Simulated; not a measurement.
## Molecular dynamics of CH₄F₂GeO₂

Input:

```yaml
crystal:
  periodic: [false, false, false]
  atoms:
    - { symbol: O, position_ang: [-0.867876, 0.571783, 1.884332] }
    - { symbol: C, position_ang: [-0.575455, -0.092371, 0.724109] }
    - { symbol: F, position_ang: [-0.677664, -1.454582, 0.909375] }
    - { symbol: O, position_ang: [0.734622, 0.187475, 0.403111] }
    - { symbol: Ge, position_ang: [1.366913, 0.198048, -1.528444] }
    - { symbol: F, position_ang: [-0.130459, -0.262945, -2.330665] }
    - { symbol: H, position_ang: [-1.799008, 0.418438, 2.09798] }
    - { symbol: H, position_ang: [-1.274375, 0.148549, -0.102646] }
    - { symbol: H, position_ang: [2.245822, -1.080381, -1.68998] }
    - { symbol: H, position_ang: [1.060681, 1.314885, -0.364271] }
basis:
  gaussian: { orbitals: def2-SVP }
hamiltonian:
  xc: b3lyp
  dispersion: d4
md:
  timestep: 0.5
  n_steps: 200
  ensemble: nve
  temperature: 100.0
  initial_velocities: maxwell_boltzmann
  seed: 11548
```

Command:

```bash
$ dft run input.yaml --threads 2 --pin off --max-ram 3072MiB --backend cpu --events-out ev --progress --plain --runs-dir out
```

It starts at the highest image of a converged band. Of that band: Neighbouring images differ by up to 2.5 eV, so the band resolves the path poorly. A vibrational analysis at the climbing image gives one clearly imaginary mode, 1404i cm⁻¹: a first-order saddle point.

Output, in part (step lines, the closing report, with atoms numbered from 0):

```
md step     0: t =     0.00 fs  T =   100.0 K  F+E_penalty+E_count = -67133.25657121 eV  E_kin = 0.103408 eV  conserved = -67133.15316321 eV  (28 SCF iters)
md step     1: t =     0.50 fs  T =    98.4 K  F+E_penalty+E_count = -67133.25487933 eV  E_kin = 0.101748 eV  conserved = -67133.15313160 eV  (32 SCF iters)
md step     2: t =     1.00 fs  T =    93.9 K  F+E_penalty+E_count = -67133.25020015 eV  E_kin = 0.097133 eV  conserved = -67133.15306744 eV  (33 SCF iters)
md step     3: t =     1.50 fs  T =    87.5 K  F+E_penalty+E_count = -67133.24350929 eV  E_kin = 0.090520 eV  conserved = -67133.15298900 eV  (32 SCF iters)
md step     4: t =     2.00 fs  T =    80.4 K  F+E_penalty+E_count = -67133.23602184 eV  E_kin = 0.083107 eV  conserved = -67133.15291453 eV  (32 SCF iters)
md step     5: t =     2.50 fs  T =    73.5 K  F+E_penalty+E_count = -67133.22890470 eV  E_kin = 0.076047 eV  conserved = -67133.15285746 eV  (26 SCF iters)
md step     6: t =     3.00 fs  T =    67.9 K  F+E_penalty+E_count = -67133.22305793 eV  E_kin = 0.070233 eV  conserved = -67133.15282478 eV  (26 SCF iters)
md step     7: t =     3.50 fs  T =    64.0 K  F+E_penalty+E_count = -67133.21899925 eV  E_kin = 0.066182 eV  conserved = -67133.15281773 eV  (26 SCF iters)
[... lines left out ...]
Total energy: -67134.02672272 eV, -2467.1299769824 hartree
Atom 0 at    -1.385201     0.493675     2.002330 Å, force     0.203050    -0.913836     0.039721 eV/Å
Atom 1 at    -0.679432    -0.173490     0.981635 Å, force    -1.502194     2.075047    -0.257185 eV/Å
Atom 2 at    -0.764557    -1.547113     1.053063 Å, force     0.863879     0.406126     0.966901 eV/Å
Atom 3 at     0.595404     0.403674     1.058849 Å, force    -1.537717    -2.212196    -4.886730 eV/Å
Atom 4 at     1.581837     0.175465    -1.936584 Å, force    -0.444345     1.172366    -0.057654 eV/Å
Atom 5 at    -0.217606    -0.101646    -1.849964 Å, force     0.992132    -0.544656    -0.046151 eV/Å
Atom 6 at    -2.340563     0.522891     1.840005 Å, force     0.233936    -0.299303    -0.142173 eV/Å
Atom 7 at    -1.182461     0.009912     0.007538 Å, force     0.907777     0.372422     0.181255 eV/Å
Atom 8 at     2.397296    -1.155855    -1.543337 Å, force    -0.578270    -0.589707     0.193244 eV/Å
Atom 9 at     0.812639     0.530370     1.927221 Å, force     0.861751     0.533737     4.008772 eV/Å
Dipole moment:     0.029062     0.209381     0.093519 e Å
```

The steps, from the saved trajectory:

```
time (fs)  T (K)  potential energy less start (eV)  conserved less start (meV/atom)
      0.0    100                             0.000                             0.00
      3.0     68                             0.034                             0.03
      6.0     67                             0.035                             0.03
      9.0    139                            -0.040                             0.07
     12.0    492                            -0.405                             0.03
     15.0    760                            -0.679                             0.36
     18.0   1061                            -0.997                            -0.26
     21.0    867                            -0.792                             0.09
     24.0   1159                            -1.097                            -0.25
     27.0   1369                            -1.318                            -0.61
     30.0    931                            -0.858                             0.16
     33.0   1292                            -1.240                            -0.74
     36.0   1241                            -1.187                            -0.70
     39.0    875                            -0.799                             0.17
     42.0   1339                            -1.287                            -0.63
     45.0   1242                            -1.184                            -0.33
     48.0   1028                            -0.959                             0.10
     51.0   1231                            -1.172                            -0.29
     54.0    932                            -0.856                             0.37
     57.0    828                            -0.753                             0.01
     60.0    768                            -0.690                             0.05
     63.0    785                            -0.707                             0.14
     66.0   1026                            -0.961                            -0.41
     69.0    754                            -0.674                             0.15
     72.0    979                            -0.915                            -0.62
     75.0    984                            -0.922                            -0.72
     78.0    562                            -0.476                             0.24
     81.0   1091                            -1.034                            -0.84
     84.0   1330                            -1.281                            -0.90
     87.0   1005                            -0.934                             0.17
     90.0   1272                            -1.220                            -0.83
     93.0   1078                            -1.019                            -0.79
     96.0    642                            -0.559                             0.19
     99.0    960                            -0.896                            -0.68
```

The run went to its last step. The conserved energy stayed within 0.9 meV per atom of its start (net change -0.44 meV per atom), so the integration is sound. The system heated up, since it started high on the potential surface and ran downhill. A run of 0.1 ps of so small a system gives no equilibrium averages. The orbitals stay closed-shell, which can raise the energy where a bond breaks towards radicals; this wasn't checked here.

The step under study would form O4–H10 and break Ge5–H10. These pairs go: O4–H10 1.40 → 0.90 Å, Ge5–H10 1.64 → 3.96 Å. In the last frame they stand as after the step (other bonds may differ from the relaxed reactants and products). Also parted: O4–Ge5 2.03 → 3.16 Å. It ends as CH3FO2 + FGeH. Pairs count as bonded within 1.25 times the sum of covalent radii (0.12 Å more for H–H).

Last frame:

```xyz
10
Properties=species:S:1:pos:R:3
O -1.385 0.494 2.002
C -0.679 -0.173 0.982
F -0.765 -1.547 1.053
O 0.595 0.404 1.059
Ge 1.582 0.175 -1.937
F -0.218 -0.102 -1.850
H -2.341 0.523 1.840
H -1.183 0.010 0.007
H 2.397 -1.156 -1.543
H 0.813 0.530 1.927
```

Run time: 4.6 min on 2 threads of AMD EPYC 9R45 96-Core Processor (Zen 5) (shared host), peak memory 0.34 GiB.
